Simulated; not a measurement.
Xe, configuration [Kr] 4d10 5s1 5p6 4f1 (not the ground configuration).

Method: Dirac Kohn-Sham, PBEsol, spin-unpolarised, spherical densities, finite nucleus; open shells are shared between the two j in proportion to 2j + 1; Fermi nuclear charge, rms radius 4.7859 fm; computed with a radial shooting solver on a logarithmic mesh with Libxc functionals.

Energy parts (hartree):
total: -7446.08229
kinetic: 7909.43532
electron-nucleus: -18090.48120
Hartree: 2918.73604
exchange-correlation: -183.77245

Orbitals (lengths in bohr, moments of r in powers of bohr; r(max) is where P^2 peaks; r(90%) holds 90 % of the orbital's charge):
\begin{tabular}{lrrrrrr}
orbital & occ. & eigenvalue (hartree) & <r^4> & r(max) & r(90%) & small-component weight \\ \hline
1s1/2 & 2 & -1261.874 & 2.438e-06 & 0.01716 & 0.0480 & 3.96e-02 \\
2s1/2 & 2 & -196.6335 & 0.0004117 & 0.09714 & 0.177 & 8.50e-03 \\
2p1/2 & 2 & -184.7926 & 0.0002620 & 0.07439 & 0.158 & 8.53e-03 \\
2p3/2 & 4 & -172.8716 & 0.0003167 & 0.07928 & 0.166 & 8.08e-03 \\
3s1/2 & 2 & -40.49812 & 0.01753 & 0.2793 & 0.450 & 2.53e-03 \\
3p1/2 & 2 & -35.57347 & 0.01662 & 0.2657 & 0.446 & 2.48e-03 \\
3p3/2 & 4 & -33.30959 & 0.01923 & 0.2765 & 0.462 & 2.35e-03 \\
3d3/2 & 4 & -24.63328 & 0.01545 & 0.2241 & 0.438 & 2.24e-03 \\
3d5/2 & 6 & -24.15463 & 0.01617 & 0.2272 & 0.443 & 2.20e-03 \\
4s1/2 & 2 & -7.59453 & 0.4945 & 0.6614 & 1.03 & 7.39e-04 \\
4p1/2 & 2 & -5.85041 & 0.6082 & 0.6770 & 1.09 & 6.77e-04 \\
4p3/2 & 4 & -5.39711 & 0.7046 & 0.7014 & 1.13 & 6.38e-04 \\
4d3/2 & 4 & -2.57395 & 1.311 & 0.7436 & 1.32 & 4.96e-04 \\
4d5/2 & 6 & -2.50062 & 1.379 & 0.7520 & 1.34 & 4.86e-04 \\
5s1/2 & 1 & -1.03253 & 20.61 & 1.607 & 2.63 & 1.40e-04 \\
5p1/2 & 2 & -0.61964 & 39.71 & 1.809 & 3.10 & 1.04e-04 \\
5p3/2 & 4 & -0.56696 & 47.18 & 1.885 & 3.23 & 9.54e-05 \\
6s1/2 & 0 & -0.14158 & 1364 & 4.369 & 7.51 & 2.00e-05 \\
5d3/2 & 0 & -0.10082 & 756.0 & 2.913 & 6.37 & 3.03e-05 \\
5d5/2 & 0 & -0.09794 & 820.0 & 2.958 & 6.50 & 2.93e-05 \\
6p1/2 & 0 & -0.07750 & 5440 & 5.726 & 10.7 & 1.00e-05 \\
6p3/2 & 0 & -0.07348 & 6532 & 6.020 & 11.2 & 9.01e-06 \\
4f5/2 & 0.428571 & -0.01570 & 147400 & 16.75 & 24.0 & 8.83e-07 \\
4f7/2 & 0.571429 & -0.01570 & 147400 & 16.75 & 24.0 & 8.82e-07 \\
\end{tabular}

The highest occupied level is 4f7/2 at -0.427 eV. The configuration is held as typed, so some empty levels lie below it. Summed over all electrons, <r^2> = 381.7 bohr^2, which gives a Langevin (diamagnetic) susceptibility term of -302 x 10^-6 cm^3/mol. The density falls to 0.001 e/bohr^3 at r = 4.14 bohr.

Time and hardware: the calculation behind this took 0.14 s of wall time on one thread (processor not recorded).
